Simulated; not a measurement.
All-electron atom: the dubnium ion Db2+ in [Rn] 5f14 6d2 7d1 (not the ground configuration). Calculated with a radial shooting solver on a logarithmic mesh with Libxc functionals: Dirac Kohn-Sham, PBE, spin-unpolarised, spherical densities, finite nucleus; open shells fill j = l - 1/2 first; Fermi nuclear charge, rms radius 5.96 fm (estimated from 0.836 A^(1/3) + 0.57 fm).

X-ray form factor f0, the Fourier transform of the density (f0(0) = 103):

sin(theta)/lambda (1/angstrom)  f0 (electrons)
0.05                                   101.621
0.1                                     98.534
0.15                                    94.706
0.2                                     90.250
0.25                                    85.430
0.3                                     80.594
0.4                                     71.649
0.5                                     64.073
0.6                                     57.813
0.8                                     48.292
1                                       41.449
1.25                                    35.116
1.5                                     30.123
2                                       22.308

Timing: the calculation behind this needed 0.21 s (wall time) on one thread (processor not recorded).
